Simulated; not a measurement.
**MP2, SCS-MP2 and SOS-MP2 from spin components**

System: C₅H₉N, singlet, at a GFN2-xTB geometry. Level: MP2/STO-3G. Sums are taken with unrounded values, so a last digit can differ.

The input:
Input:
```yaml
crystal:
  periodic: [false, false, false]
  atoms:
    - {symbol: C, position_ang: [2.19235502, -0.38761330, -0.01486888]}
    - {symbol: C, position_ang: [0.72156523, -0.17907299, -0.07861919]}
    - {symbol: C, position_ang: [-0.19755460, -0.85908042, -0.74766131]}
    - {symbol: C, position_ang: [-1.55885281, -0.25464471, -0.52866891]}
    - {symbol: N, position_ang: [-1.38403205, 0.68691353, 0.58282987]}
    - {symbol: C, position_ang: [0.05287169, 0.96027280, 0.66014671]}
    - {symbol: H, position_ang: [2.50454924, -0.57954713, 1.01187350]}
    - {symbol: H, position_ang: [2.71241377, 0.50678035, -0.35741131]}
    - {symbol: H, position_ang: [2.48959573, -1.22857583, -0.63629377]}
    - {symbol: H, position_ang: [-0.04550951, -1.70898649, -1.38747222]}
    - {symbol: H, position_ang: [-1.87008391, 0.30698770, -1.42040117]}
    - {symbol: H, position_ang: [-2.33168942, -0.99540195, -0.31316852]}
    - {symbol: H, position_ang: [-1.68591332, 0.24343757, 1.44412432]}
    - {symbol: H, position_ang: [0.39236172, 1.06005396, 1.69315692]}
    - {symbol: H, position_ang: [0.26019309, 1.90768884, 0.14381276]}
basis:
  gaussian:
    orbitals: STO-3G
magnetization: {spin_polarized: false}
correlation: {method: mp2}
```

It gave an SCF energy of -245.986296 Eh, a same-spin correlation energy of -0.044185 Eh and an opposite-spin one of -0.267960 Eh.

Q: Work out the MP2, SCS-MP2 (6/5 and 1/3) and SOS-MP2 (1.3 and 0) correlation and total energies.

A: MP2: -0.267960 + (-0.044185) = -0.312145 Eh, total -246.298441 Eh, as the program printed. SCS-MP2: 1.2 × (-0.267960) + (-0.044185)/3 = -0.336280 Eh, total -246.322576 Eh. SOS-MP2: 1.3 × (-0.267960) = -0.348348 Eh, total -246.334644 Eh. Opposite spins carry 86 % of the MP2 correlation; same-spin pairs are already kept apart by exchange.
